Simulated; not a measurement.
Fr, 87 electrons, occupied as [Rn] 6d0.5 7s0.5 (fractional occupations, a model configuration). Calculated with a radial shooting solver on a logarithmic mesh with Libxc functionals: scalar-relativistic Kohn-Sham, SCAN, spin-polarised, spherical densities, finite nucleus; open shells are filled with parallel spins first (spin-orbit coupling, left out, can overturn this in heavy ions); meta-GGA in the generalised Kohn-Sham scheme; Fermi nuclear charge, rms radius 5.6951 fm.

Unscreened Slater integrals over Kohn-Sham orbitals (hartree). They are taken over the spin-up orbitals.

F0(6d,6d): 0.12648
F2(6d,6d): 0.057169
F4(6d,6d): 0.035353
F0(6d,7s): 0.14159
G2(6d,7s): 0.061997
F0(6d,6p): 0.17638
F2(6d,6p): 0.049427
G1(6d,6p): 0.040469
G3(6d,6p): 0.024502
F0(6d,6s): 0.17951
G2(6d,6s): 0.015299
F0(7s,7s): 0.16181
F0(7s,6p): 0.20283
G1(7s,6p): 0.017625
F0(7s,6s): 0.20686
G0(7s,6s): 0.0066600
F0(6p,6p): 0.39943
F2(6p,6p): 0.21595
F0(6p,6s): 0.44178
G1(6p,6s): 0.27277
F0(6s,6s): 0.50691

Derived for the open shells (J is the average intra-shell exchange parameter used in DFT+U). 6d: Racah B = F2/49 - 5 F4/441 = 0.0007659 hartree, C = 35 F4/441 = 0.002806 hartree, C/B = 3.66, F4/F2 = 0.618, J = (F2 + F4)/14 = 0.006609 hartree.

Run time: the calculation behind this took 0.54 s of wall time on one thread (processor not recorded).
